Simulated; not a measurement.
A set of 12 reactions (ligand exchange), with CCSD(T)/CBS values in kJ/mol:

```csv
reaction,ΔE
`[CH3][GeH]([NH2])[F]` + `N=C=O` → `[CH3][GeH]([F])[N]=C=O` + NH₃,-35.7
`O[SiH2][SiH](F)Cl` + NH₃ → `N[SiH](F)Cl` + `O[SiH3]`,-86.1
`C=N[SiH](C)[SiH3]` + `CO[SiH](O)O` → `CO[SiH](O)O[SiH3]` + `C=N[SiH2]C`,-108.2
`B[SiH2]O` + `C=N` → `B[SiH2]N=C` + H₂O,45.4
`C[SiH2]C(C)=S` + `[SiH3][TeH]` → `C[SiH2][Te][SiH3]` + `CC=S`,-69.9
`OB(O)C1=CCC=C1` + CH₃OH → `COB(O)O` + `C1=CCC=C1`,-104.7
`FBN([SiH3])[SiH3]` + `C[O][Al]([OH])[OH]` → `C[O][Al]([OH])[O][SiH3]` + `FBN[SiH3]`,-61.2
`CN(C)[SiH2]O` + `[CH3][AlH][OH]` → `[CH3][AlH][O][SiH2]O` + `CNC`,-66.0
`BOB(N)Cl` + H₂S → `NB(S)Cl` + `BO`,38.5
`O=CO[SiH2][SiH2]O` + `[OH][GeH3]` → `O[SiH2][O][GeH3]` + `O=CO[SiH3]`,-126.7
`C[SiH2]C1N=CO1` + H–F → `C[SiH2]F` + `C1=NCO1`,-139.3
`[AlH2][O][SiH2][AlH2]` + CH₃SH → `C[S][AlH2]` + `[AlH2][O][SiH3]`,-128.3
```

Program: an electronic-structure code. Geometries: PBE0-D4/def2-TZVP. ΔE: electronic, gas phase. CCSD(T)/CBS adds triple-zeta CCSD(T) − MP2 to the extrapolated MP2 energy (def2 sets, frozen cores). This one scheme is used for every species. Functionals use def2-TZVPP. def2 core potentials past Kr. For Ge, Te outer-core shells are correlated without core-valence functions, which leaves a few kJ/mol of doubt a bond. Scalar relativity is left out up to krypton. Each species was taken in one conformer, which may not be the lowest.

Q: Give the mean, mean absolute and largest difference (level minus CCSD(T)/CBS, kJ/mol) for: PBE-D4, PBE0-D4, B2PLYP, PBE, r2SCAN, PBE0, MP2/def2-TZVPP, CCSD(T)/def2-TZVPP, HF/def2-QZVPP, MP2/def2-QZVPP, SCS-MP2/def2-QZVPP, HF/CBS(def2), MP2/CBS(def2), CCSD/CBS(def2). (Estimate.)

A: The calculation gave: 
```
             level   mean  mean absolute  largest
            PBE-D4   10.1           12.7     31.3
           PBE0-D4    5.7            7.4     21.0
            B2PLYP   -2.8            4.3    -11.8
               PBE    8.4           10.4     28.4
            r2SCAN    0.8            4.0      8.9
              PBE0    4.1            6.0     18.3
    MP2/def2-TZVPP   -3.4            4.2    -10.1
CCSD(T)/def2-TZVPP    0.1            1.8      4.8
     HF/def2-QZVPP  -14.9           20.5    -39.8
    MP2/def2-QZVPP   -3.8            4.6    -10.7
SCS-MP2/def2-QZVPP   -5.2            5.5    -13.8
      HF/CBS(def2)  -15.0           20.6    -40.1
     MP2/CBS(def2)   -3.5            4.9    -11.6
    CCSD/CBS(def2)   -1.9            3.0     -5.8
```

The largest T1 diagnostic in the set is 0.018, for `N=C=O` (customary mark 0.02).

CCSD(T)/CBS is a level of theory with its own doubt, and the functionals carry their triple-zeta basis error, so these figures describe this set and don't rank the functionals.

Wall times of runs on species here (2 to 15 atoms): PBE-D4/def2-TZVPP single point (47 runs), 0.2 to 5.5 s each on 2 to 4 threads, plus one NVIDIA H100 GPU for 4 of the runs; MP2/def2-QZVPP single point (36 runs), 3.3 to 60 s each on 2 to 4 threads, plus one NVIDIA H100 GPU for 4 of the runs; CCSD(T)/def2-QZVPP single point (11 runs), 0.75 to 87 s each on 2 to 4 threads, plus one NVIDIA H100 GPU for one of the runs; PBE0-D4/def2-TZVP vibrational analysis (42 runs), 0.8 s to 9.8 min each on 2 to 4 threads, plus one NVIDIA H100 GPU for one of the runs. They ran on various AMD EPYC, Arm Neoverse and Intel Xeon processors (where recorded). Some hosts and some GPUs were shared, so the times are rough. The program was a development build.
